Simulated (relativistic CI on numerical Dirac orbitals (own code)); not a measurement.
## Fm3+: O4,5 absorption edge

Computed with this model: Dirac-Coulomb-Breit CI, separate exchange-only KLI orbitals for each configuration, QED by a radiative potential, valence Slater integrals scaled by 0.7, multiplet model of core-to-valence dipole absorption; configurations [Rn] 5f11 → [Xe] 4f14 5d9 5f12 6s2 6p6; 10 K; Lorentzian 1.5 eV and Gaussian 0.3 eV FWHM. Energies are those of the free ion, without screening or charge transfer. The branching ratio is the share of the lower-energy edge in the whole absorption, uncertain by about 0.02 where the edges overlap. S is read from ⟨S²⟩ = S(S + 1).

Computed curve for free ion, scaled to 100 at the maximum (points under 2 are left out and the grid is thinned):

(Energy (eV), Intensity): (128.25, 2.1), (129.00, 2.5), (129.75, 3.1), (130.25, 3.6), (131.00, 4.9), (131.75, 7.0), (132.50, 11.8), (133.00, 17.5), (133.75, 24.1), (134.50, 38.6), (135.25, 83.8), (135.75, 92.6), (136.50, 63.0), (137.25, 39.6), (138.00, 38.6), (138.75, 66.0), (139.25, 84.5), (140.00, 63.9), (140.75, 60.3), (141.50, 99.2), (142.00, 88.3), (142.75, 59.6), (143.50, 81.6), (144.25, 59.9), (144.75, 33.6), (145.50, 16.4), (146.25, 9.8), (147.00, 6.7), (147.75, 4.9), (148.25, 4.1), (149.00, 3.3), (149.75, 2.7), (150.50, 2.4), (151.00, 2.2), (151.75, 2.1), (152.50, 2.3), (153.25, 3.4), (153.75, 4.8), (154.50, 3.8), (155.25, 2.1)

The ground state has S = 1.41, and the centroid lies at 139.75 eV.
